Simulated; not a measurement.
```yaml
crystal:
  periodic: [false, false, false]
  atoms:
    - {symbol: B, position_ang: [1.566513, 0.009568, 1.057931]}
    - {symbol: C, position_ang: [1.441221, 0.080965, 2.664005]}
    - {symbol: H, position_ang: [0.361044, 0.061612, 3.044051]}
    - {symbol: H, position_ang: [1.902368, 0.882956, 3.116030]}
    - {symbol: H, position_ang: [1.926542, -0.837167, 3.126826]}
    - {symbol: C, position_ang: [2.995245, 0.033834, 0.430170]}
    - {symbol: H, position_ang: [2.993673, -0.006798, -0.727121]}
    - {symbol: H, position_ang: [3.605591, -0.874888, 0.773656]}
    - {symbol: H, position_ang: [3.541371, 0.892541, 0.785182]}
    - {symbol: O, position_ang: [0.688319, 1.198825, 0.503996]}
    - {symbol: C, position_ang: [-0.275985, 0.714735, -0.204417]}
    - {symbol: C, position_ang: [-1.213492, 1.593187, -0.865622]}
    - {symbol: C, position_ang: [-2.225481, 1.272945, -1.652069]}
    - {symbol: C, position_ang: [-2.791548, -0.036393, -2.020974]}
    - {symbol: C, position_ang: [-2.301685, -1.277666, -1.666518]}
    - {symbol: C, position_ang: [-1.196915, -1.565130, -0.909511]}
    - {symbol: C, position_ang: [-0.244654, -0.730086, -0.247109]}
    - {symbol: O, position_ang: [0.705450, -1.174549, 0.524467]}
    - {symbol: H, position_ang: [-0.999695, 2.602751, -0.670304]}
    - {symbol: H, position_ang: [-2.929452, 2.071182, -2.088554]}
    - {symbol: H, position_ang: [-3.733207, -0.047680, -2.603116]}
    - {symbol: H, position_ang: [-2.852200, -2.193715, -1.994863]}
    - {symbol: H, position_ang: [-0.983381, -2.689430, -0.685295]}
basis:
  gaussian: {orbitals: def2-SVP}
magnetization: {spin_polarized: true, initial_magnetization: 2}
hamiltonian: {xc: {name: wB97}}
```

```sh
$ dft run in.yaml --threads 4 --pin off --events-out ev --progress --plain --max-ram 6963MiB
```

Output, abridged:

```
Functional definition: wB97
  name "wB97"
  cite "Chai & Head-Gordon, J. Chem. Phys. 128, 084106 (2008) doi:10.1063/1.2834918"
  cite "Becke, J. Chem. Phys. 107, 8554 (1997) doi:10.1063/1.475007"
  parameter omega = 0.4/bohr
  parameter cx1 = 1.13116
  parameter cx2 = -2.74915
  parameter cx3 = 12.0900
  parameter cx4 = -5.71642
  parameter css1 = -2.55352
  parameter css2 = 11.8926
  parameter css3 = -26.9452
  parameter css4 = 17.0927
  parameter cos1 = 3.99051
  parameter cos2 = -17.0066
  parameter cos3 = 1.07292
  parameter cos4 = 8.88211
  # The coefficients of nought are those of the uniform gas.
  exchange = spin_sum(e_x_unif_sr(omega)*poly(b97_u_x, 1, cx1, cx2, cx3, cx4)) + exact_x_lr(omega)
  correlation = spin_sum(e_c_pw_same_spin*poly(b97_u_same, 1, css1, css2, css3, css4))
      + integral(e_c_pw_opposite_spin*poly(b97_u_opposite, 1, cos1, cos2, cos3, cos4))
2500 factors; their error is unknown
751 factors; integrals over basis functions are off by at most 1.9e-5 eV
mean field evaluation 1: about -14261.4956 eV, gradient 3.8e1 eV
mean field evaluation 2: about -14264.4394 eV, gradient 3.3e1 eV
mean field evaluation 4: about -14268.4016 eV, gradient 2.4e0 eV
mean field evaluation 8: about -14268.4798 eV, gradient 2.7e-1 eV
mean field evaluation 16: about -14268.3454 eV, gradient 1.9e-2 eV
mean field evaluation 32: about -14268.3455 eV, gradient 7.8e-5 eV
mean field -14268.34550060 eV, -524.3520257152 hartree, gradient 4.0e-5 eV, S^2 2.079002; 2 other end points of the search recorded, 0 dependent functions left out
reference -14268.34548751 eV, -524.3520252340 hartree; 44, 42 occupied and 179, 181 virtual orbitals, 2500 factors
Total energy: -14268.34548751 eV, -524.3520252340 hartree
```

Hardware: 4 threads of Arm Neoverse V1 on a shared host. Wall time 82 s, peak host memory 1.8 GiB.
